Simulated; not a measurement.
Results of a calculation; reference values are marked as such.
Correlation energies from several functionals, in hartree. Species: F2+ [He] 2s2 2p3; Rb25+ [Ne] 3s2; N3+ [He] 2s2. Level of theory: non-relativistic Kohn-Sham, PBE, spin-polarised, spherical densities, point nucleus (a radial shooting solver on a logarithmic mesh with Libxc functionals). Every spin shell is full or empty, so the densities are truly spherical. Functionals are evaluated on that one density, not self-consistently.

functional       F2+     Rb25+        N3+
PW92        -0.48652   -1.3737   -0.29214
VWN5        -0.48934   -1.3791   -0.29344
PZ          -0.47839   -1.3762   -0.29173
Wigner      -0.27791  -0.66160   -0.20357
Chachiyo    -0.47055   -1.3616   -0.28622
PBE         -0.19438  -0.49642  -0.098790
PBEsol      -0.23476  -0.59842   -0.12193
AM05        -0.43483   -1.2413   -0.25631
OP (B88)    -0.22042  -0.58387   -0.12857
revTPSS     -0.20707  -0.50910   -0.10539
SCAN        -0.19598  -0.51488  -0.099984
r2SCAN      -0.19733  -0.52041   -0.10031
B95         -0.22197  -0.75225   -0.12505
Tao-Mo      -0.16787  -0.45881  -0.077272

Timing: 3 timed runs behind this took 0.09 to 0.12 s of wall time each, on one thread (processor not recorded).
